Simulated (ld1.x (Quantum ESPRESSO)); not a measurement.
# Pseudopotential generation for Rn (Z = 86): TM, LDA (PZ), scalar-relativistic.

```
Element                 : radon
Generator               : ld1.x (Quantum ESPRESSO) 7.5
Type                    : norm-conserving Troullier–Martins (Kleinman–Bylander form)
Functional              : LDA (PZ)
Relativity              : scalar-relativistic
Frozen core             : [Xe] 4f14 5d10
Valence charge          : 8
Reference configuration : 6s2 6p4 (charge +2)
Partial waves           : 6s (bound): rc 1.70 bohr; 6p (bound): rc 1.65 bohr
Local potential         : all-electron potential smoothed inside 1.65 bohr (lloc = -1)
Core correction         : a·sin(br)/r model core, default radius (core density twice the valence density)
```

All-electron outer shells of the reference configuration (LDA (PZ), scalar-relativistic, ld1.x):

```
shell  level (eV)  outermost node (bohr)  outermost maximum (bohr)
   6s      -40.87                   0.90                      1.62
   6p      -25.21                   1.03                      1.98
```

**Question.** Does the generator finish with these settings?

**Answer.** Yes, a potential is produced and its reference levels are reproduced.

**Question.** Estimate the cutoffs (Ry, on a coarse ladder) from which the occupation-weighted sum of valence levels, in a spherical-Bessel basis at the reference potential, stays within 10 and 1 mRy of its value at 400 Ry.

**Answer.** 45 Ry and 110 Ry.

**Question.** What does a ghost test show?

**Answer.** Ghost states, extra bound levels that the all-electron valence spectrum of the same l lacks: s at -101.9 eV, d at -40.0 eV, p at -17.8 eV. A true bound ghost makes a file unfit for plane-wave use. The logarithmic derivative shows an extra or strongly shifted pseudo pole above the reference energy (p near -1.33 Ry).

**Question.** Which valence shell sets the plane-wave cutoff?

**Answer.** 6p: its level needs 70 Ry to come within 1 mRy, against 40 Ry for 6s.

**Question.** Tests: 6s2 6p6; 6s2 6p5; 6s2 6p3; 6s2 6p2; 6s1 6p6; 6s2 6p5.5. Which has the largest error in its energy relative to the reference configuration, and how large is it?

**Answer.** 6s2 6p2, with +141 meV (all-electron minus pseudo) on +69.94 eV.

Run time: the calculation behind this took 1.9 s on one thread (processor not recorded).
